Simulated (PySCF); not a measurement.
PySCF input:

```python
from pyscf import gto, scf, dft

mol = gto.M(
    atom='''
    N    -0.00000000   -0.00000000   -1.01096879
    P     0.00000000    0.00000000    0.47178544
    ''',
    basis='def2-tzvpd',
    charge=0,
    spin=2,
    symmetry='C2v',
    verbose=4,
)

mf = dft.UKS(mol, xc='m062x').density_fit(auxbasis='def2-universal-jkfit')
mf.grids.level = 4
mf.conv_tol = 1e-9
mf.max_cycle = 100
mf.max_memory = 1500
mf.kernel()
if not mf.converged:
    mf = mf.newton()
    mf.kernel(mf.make_rdm1())
mf.analyze()
```

Q: Predict the final energy.

A: -395.90715 Eh (M06-2X/def2-TZVPD).

This state (charge 0, triplet) is run at the relaxed geometry of the species with charge 0 and multiplicity 1, and is a spin state other than that species' own.
